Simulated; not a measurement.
Input:

Input:
```yaml
crystal:
  periodic: [false, false, false]
  atoms:
    - {symbol: C, position_ang: [-1.15883105, -0.01847565, -0.06229433]}
    - {symbol: N, position_ang: [0.23205449, -0.01180046, -0.00486002]}
    - {symbol: C, position_ang: [1.40595747, -0.07138145, -0.02931754]}
    - {symbol: H, position_ang: [-1.57509069, -0.35903733, 0.89087131]}
    - {symbol: H, position_ang: [-1.53204927, 0.98078321, -0.30717996]}
basis:
  gaussian:
    orbitals: def2-TZVPD
hamiltonian:
  xc: {name: PBE-QIDH}
total_charge: -1
magnetization: {spin_polarized: false}
correlation: {electrons: outside_noble_gas}
```

Problem. Which total energy does the run end on?

Solution. -131.95407 Eh (PBE-QIDH/def2-TZVPD). The basis has 129 functions.
